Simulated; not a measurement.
Consider the ligand exchange at a Ga–S bond: `[F][GaH][SH]` + `CC(C)N` → `CC(C)[NH][GaH][F]` + H₂S.

Gas-phase electronic energies from the program, PBE0-D4/def2-TZVP geometries. CBS: MP2 limit from def2 TZ/QZ plus the TZ coupled-cluster correction, frozen cores. This one scheme is used for every species. Functionals use def2-TZVPP. B3LYP here is the variant with VWN-RPA as its local correlation; programs differ in this. For Ga outer-core shells are correlated without core-valence functions, which leaves a few kJ/mol of doubt a bond. Scalar relativity is left out up to krypton. Each species was taken in one conformer, which may not be the lowest.

Q: Is it downhill or uphill in electronic energy at CCSD(T)/CBS, and by how much? (Estimate.)

A: the program gave: Uphill: ΔE = +0.43 eV.

Q: What do these levels give: r2SCAN-D4, PBE0-D4, B3LYP-D4, B3LYP, MP2/def2-TZVPP, MP2/CBS(def2)? (Estimate.)

A: Computed: r2SCAN-D4 0.52, PBE0-D4 0.54, B3LYP-D4 0.47, B3LYP 0.55, MP2/def2-TZVPP 0.42, MP2/CBS(def2) 0.43 eV.

Largest T1 diagnostic among the species: 0.014.

The D4 term adds −0.08 eV with B3LYP and −0.05 eV with PBE0; it sums over pairs of atoms, weighted by their polarisabilities, and B3LYP, whose exchange is more repulsive, gets the larger term. In def2-TZVPP, CCSD(T) changes the Hartree–Fock value by −0.18 eV (the triples alone add −0.01 eV) and MP2 changes it by −0.18 eV.

Wall-clock times of runs on species here (3 to 15 atoms): PBE0-D4/def2-TZVPP single point (4 runs), 0.25 to 12 s each on 2 to 4 threads, plus one NVIDIA H100 GPU for one of the runs; PBE0-D4/def2-TZVP vibrational analysis (3 runs), 2.9 s to 1.7 min each on 2 to 4 threads. They ran on AMD EPYC 7R13 or Arm Neoverse V2 (where recorded). Some hosts and some GPUs were shared, and the program was a development build.
